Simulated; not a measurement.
Yb V, configuration [Xe] 4f12.

Method: scalar-relativistic Kohn-Sham, PBE, spin-polarised, spherical densities, point nucleus; open shells are filled with parallel spins first (spin-orbit coupling, left out, can overturn this in heavy ions); computed with a radial shooting solver on a logarithmic mesh with Libxc functionals.

Energy parts (eV):
total: -382495.88
kinetic: 416911.55
electron-nucleus: -938006.50
Hartree: 146513.70
exchange-correlation: -7914.63

Orbitals (lengths in bohr, moments of r in powers of bohr; <r^-3> diverges for s and p1/2):
orbital,occ.,eigenvalue (eV),<r^2>,<r^-3>
1s up,1,-61300.92,0.0005297,-
1s down,1,-61300.92,0.0005297,-
2s up,1,-10432.63,0.008209,-
2s down,1,-10432.60,0.008209,-
2p up,3,-9200.263,0.006715,15980
2p down,3,-9200.244,0.006715,15980
3s up,1,-2396.853,0.05369,-
3s down,1,-2395.861,0.05367,-
3p up,3,-2025.451,0.05422,3483
3p down,3,-2024.458,0.05419,3485
3d up,5,-1573.416,0.04513,457.5
3d down,5,-1572.659,0.04509,457.9
4s up,1,-517.9272,0.2677,-
4s down,1,-515.9411,0.2678,-
4p up,3,-395.7332,0.3037,795.5
4p down,3,-393.7896,0.3039,794.7
4d up,5,-234.9320,0.3589,88.52
4d down,5,-233.0307,0.3595,88.35
4f up,7,-57.9785,0.6121,13.77
4f down,5,-56.2339,0.6256,13.64
5s up,1,-103.9444,1.509,-
5s down,1,-103.0966,1.521,-
5p up,3,-73.9000,2.021,114.6
5p down,3,-73.2889,2.040,112.8
5d up,0,-38.6275,3.839,7.403
5d down,0,-38.3474,3.887,7.243
6s up,0,-34.4321,7.767,-
6s down,0,-34.2978,7.819,-

The highest occupied level is 4f down at -56.234 eV. Summed over all electrons, <r^2> = 29.52 bohr^2, which gives a Langevin (diamagnetic) susceptibility term of -23.4 x 10^-6 cm^3/mol.

Run time: the calculation behind this took 0.41 s on one thread of Arm Neoverse N1. The host was shared with other jobs, which can slow a run.
